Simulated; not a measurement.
Th2+, 88 electrons, occupied as [Rn] 5f1 7s1 (not the ground configuration).

Calculated with a radial shooting solver on a logarithmic mesh with Libxc functionals: non-relativistic Kohn-Sham, BLYP, spin-polarised, spherical densities, point nucleus; open shells are filled with parallel spins first (spin-orbit coupling, left out, can overturn this in heavy ions); relativity is left out, which matters for an element this heavy.

Energy parts (hartree):
total: -24364.0479
kinetic: 24359.8424
electron-nucleus: -57757.2066
Hartree: 9453.7190
exchange-correlation: -420.4027

Orbitals (lengths in bohr, moments of r in powers of bohr; <r^-3> diverges for s and p1/2; r(max) is where P^2 peaks):
[
 {"orbital": "1s up", "occ.": "1", "eigenvalue (hartree)": "-3527.201", "r(max)": "0.01116", "<r^2>": "0.0003772", "<r^-3>": "-", "<r>": "0.01680"},
 {"orbital": "1s down", "occ.": "1", "eigenvalue (hartree)": "-3527.201", "r(max)": "0.01116", "<r^2>": "0.0003772", "<r^-3>": "-", "<r>": "0.01680"},
 {"orbital": "2s up", "occ.": "1", "eigenvalue (hartree)": "-609.0066", "r(max)": "0.06041", "<r^2>": "0.005804", "<r^-3>": "-", "<r>": "0.07040"},
 {"orbital": "2s down", "occ.": "1", "eigenvalue (hartree)": "-609.0062", "r(max)": "0.06041", "<r^2>": "0.005804", "<r^-3>": "-", "<r>": "0.07040"},
 {"orbital": "2p up", "occ.": "3", "eigenvalue (hartree)": "-588.7402", "r(max)": "0.04676", "<r^2>": "0.004264", "<r^-3>": "26270", "<r>": "0.05938"},
 {"orbital": "2p down", "occ.": "3", "eigenvalue (hartree)": "-588.7399", "r(max)": "0.04676", "<r^2>": "0.004264", "<r^-3>": "26270", "<r>": "0.05938"},
 {"orbital": "3s up", "occ.": "1", "eigenvalue (hartree)": "-152.4569", "r(max)": "0.1635", "<r^2>": "0.03511", "<r^-3>": "-", "<r>": "0.1756"},
 {"orbital": "3s down", "occ.": "1", "eigenvalue (hartree)": "-152.4526", "r(max)": "0.1635", "<r^2>": "0.03511", "<r^-3>": "-", "<r>": "0.1756"},
 {"orbital": "3p up", "occ.": "3", "eigenvalue (hartree)": "-142.5956", "r(max)": "0.1533", "<r^2>": "0.03207", "<r^-3>": "5912", "<r>": "0.1666"},
 {"orbital": "3p down", "occ.": "3", "eigenvalue (hartree)": "-142.5918", "r(max)": "0.1533", "<r^2>": "0.03207", "<r^-3>": "5912", "<r>": "0.1666"},
 {"orbital": "3d up", "occ.": "5", "eigenvalue (hartree)": "-124.1677", "r(max)": "0.1196", "<r^2>": "0.02432", "<r^-3>": "1073", "<r>": "0.1445"},
 {"orbital": "3d down", "occ.": "5", "eigenvalue (hartree)": "-124.1649", "r(max)": "0.1196", "<r^2>": "0.02432", "<r^-3>": "1073", "<r>": "0.1445"},
 {"orbital": "4s up", "occ.": "1", "eigenvalue (hartree)": "-38.16467", "r(max)": "0.3579", "<r^2>": "0.1595", "<r^-3>": "-", "<r>": "0.3766"},
 {"orbital": "4s down", "occ.": "1", "eigenvalue (hartree)": "-38.16279", "r(max)": "0.3579", "<r^2>": "0.1595", "<r^-3>": "-", "<r>": "0.3766"},
 {"orbital": "4p up", "occ.": "3", "eigenvalue (hartree)": "-33.65826", "r(max)": "0.3548", "<r^2>": "0.1606", "<r^-3>": "1504", "<r>": "0.3765"},
 {"orbital": "4p down", "occ.": "3", "eigenvalue (hartree)": "-33.65627", "r(max)": "0.3548", "<r^2>": "0.1605", "<r^-3>": "1504", "<r>": "0.3765"},
 {"orbital": "4d up", "occ.": "5", "eigenvalue (hartree)": "-25.26968", "r(max)": "0.3428", "<r^2>": "0.1607", "<r^-3>": "249.1", "<r>": "0.3740"},
 {"orbital": "4d down", "occ.": "5", "eigenvalue (hartree)": "-25.26734", "r(max)": "0.3428", "<r^2>": "0.1606", "<r^-3>": "249.1", "<r>": "0.3740"},
 {"orbital": "4f up", "occ.": "7", "eigenvalue (hartree)": "-13.69351", "r(max)": "0.2928", "<r^2>": "0.1549", "<r^-3>": "62.78", "<r>": "0.3638"},
 {"orbital": "4f down", "occ.": "7", "eigenvalue (hartree)": "-13.68996", "r(max)": "0.2929", "<r^2>": "0.1549", "<r^-3>": "62.78", "<r>": "0.3638"},
 {"orbital": "5s up", "occ.": "1", "eigenvalue (hartree)": "-8.62066", "r(max)": "0.7436", "<r^2>": "0.6901", "<r^-3>": "-", "<r>": "0.7864"},
 {"orbital": "5s down", "occ.": "1", "eigenvalue (hartree)": "-8.60402", "r(max)": "0.7433", "<r^2>": "0.6893", "<r^-3>": "-", "<r>": "0.7859"},
 {"orbital": "5p up", "occ.": "3", "eigenvalue (hartree)": "-6.91620", "r(max)": "0.7688", "<r^2>": "0.7592", "<r^-3>": "345.7", "<r>": "0.8230"},
 {"orbital": "5p down", "occ.": "3", "eigenvalue (hartree)": "-6.89818", "r(max)": "0.7685", "<r^2>": "0.7581", "<r^-3>": "346.4", "<r>": "0.8224"},
 {"orbital": "5d up", "occ.": "5", "eigenvalue (hartree)": "-3.96629", "r(max)": "0.8342", "<r^2>": "0.9719", "<r^-3>": "46.70", "<r>": "0.9257"},
 {"orbital": "5d down", "occ.": "5", "eigenvalue (hartree)": "-3.94528", "r(max)": "0.8335", "<r^2>": "0.9703", "<r^-3>": "46.84", "<r>": "0.9249"},
 {"orbital": "6s up", "occ.": "1", "eigenvalue (hartree)": "-1.75148", "r(max)": "1.600", "<r^2>": "3.380", "<r^-3>": "-", "<r>": "1.742"},
 {"orbital": "6s down", "occ.": "1", "eigenvalue (hartree)": "-1.73173", "r(max)": "1.603", "<r^2>": "3.393", "<r^-3>": "-", "<r>": "1.745"},
 {"orbital": "6p up", "occ.": "3", "eigenvalue (hartree)": "-1.27310", "r(max)": "1.753", "<r^2>": "4.255", "<r^-3>": "57.89", "<r>": "1.949"},
 {"orbital": "6p down", "occ.": "3", "eigenvalue (hartree)": "-1.25562", "r(max)": "1.758", "<r^2>": "4.266", "<r^-3>": "57.35", "<r>": "1.952"},
 {"orbital": "5f up", "occ.": "1", "eigenvalue (hartree)": "-0.77520", "r(max)": "1.082", "<r^2>": "2.427", "<r^-3>": "5.344", "<r>": "1.418"},
 {"orbital": "5f down", "occ.": "0", "eigenvalue (hartree)": "-0.75231", "r(max)": "1.081", "<r^2>": "2.444", "<r^-3>": "5.331", "<r>": "1.423"},
 {"orbital": "7s up", "occ.": "1", "eigenvalue (hartree)": "-0.50853", "r(max)": "3.685", "<r^2>": "17.36", "<r^-3>": "-", "<r>": "3.960"},
 {"orbital": "7s down", "occ.": "0", "eigenvalue (hartree)": "-0.48767", "r(max)": "3.674", "<r^2>": "17.44", "<r^-3>": "-", "<r>": "3.965"}
]

The highest occupied level is 7s up at -13.838 eV. The configuration is held as typed, so some empty levels lie below it. Virial ratio -V/T = 2.00017. Spin moment in Bohr magnetons: 2. Summed over all electrons, <r^2> = 73.37 bohr^2, which gives a Langevin (diamagnetic) susceptibility term of -58.1 x 10^-6 cm^3/mol. The electron density at the nucleus is 5.258e+05 e/bohr^3. The spin density at the nucleus is 13.40 e/bohr^3 (1s 0.03, 2s -0.03, 3s -0.11, 4s 0.06, 5s -0.71, 6s 0.62, 7s 13.54). The density falls to 0.001 e/bohr^3 at r = 4.67 bohr.

Run time: the run behind this took 0.25 s of wall time on one thread (processor not recorded).
